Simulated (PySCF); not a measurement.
# Al3AsH4O5

Al3AsH4O5 is a molecule, neutral, singlet. The structure, one conformer, was relaxed in the gas phase by PBE0-D3(BJ)/def2-SVP. No frequency run checks that it is a minimum.

SMILES: [OH][Al]1[O][Al]([OH])[O][Al]([AsH2])[O]1

Coordinates in Å:
```
O1     -0.288   -0.799   -1.354
Al2     0.218    0.778   -1.770
O3      0.182    1.313   -3.374
O4      0.743    1.742   -0.458
Al5     0.780    1.227    1.173
O6      1.293    2.205    2.455
O7      0.246   -0.372    1.439
Al8    -0.319   -1.450    0.231
As9    -0.966   -3.718    0.709
H10     0.445    2.192   -3.650
H11     1.606    3.104    2.347
H12    -1.730   -3.247    1.943
H13    -2.184   -3.572   -0.197
```

Shieldings: GIAO PBE0/pcSseg-1. Shifts are against computed references at the same level: H TMS (σ 31.27 ppm). Core levels by delta-SCF with SCAN, pcX-2 on the ionised atom and pcseg-1 elsewhere, spin-free X2C (2p3/2 is the spin-free 2p value less a third of a first-order spin-orbit splitting); from the vacuum level, for chosen atoms.

Give the NMR and core-level values of the distinct atoms.


| atoms | bonded to | σ (ppm) | δ (ppm) | core level (eV) |
| --- | --- | --- | --- | --- |
| O1 O7 | 2 Al | 237.6 | - | 1s 536.85 |
| Al2 Al5 | 3 O | 469.0 | - | 2p3/2 80.72 |
| O3 O6 | 1 Al + 1 H | 331.9 | - | 1s 538.19 |
| O4 | 2 Al | 271.6 | - | 1s 537.07 |
| Al8 | 1 As + 2 O | 409.2 | - | 2p3/2 80.34 |
| As9 | 1 Al + 2 H | 2105.9 | - | - |
| H10 H11 | 1 O | 30.05 | 1.22 | - |
| H12 H13 | 1 As | 30.04 | 1.23 | - |

Values are those of this one static structure; atoms that internal rotation interchanges would show their mean in an NMR spectrum.

Which of O3, O4, O7 holds its core electrons tightest, and by how much against the loosest?

O3 (bonded to 1 Al + 1 H), by 1.34 eV over O7 (bonded to 2 Al).

By CAM-B3LYP/def2-SVPD (TDDFT singlets, Tamm-Dancoff triplets, ionisation by delta-SCF), where does absorption start, and what does vertical ionisation take?

The lowest singlet lies at 5.62 eV (f 0.213), the lowest triplet at 5.02 eV; vertical ionisation takes 9.65 eV.

Shieldings and excitations lack spin-orbit coupling, which matters at and next to atoms heavier than Zn.

Cost: 3 timed runs behind this (inputs of 13 atoms) took 45 s to 3.6 min of wall time each, on one thread of Arm Neoverse V1. Among them: PBE0/pcSseg-1 NMR shielding, 45 s; TDDFT CAM-B3LYP/def2-SVPD, 3.6 min. This isn't a like-for-like benchmark. The hosts were shared with other jobs.
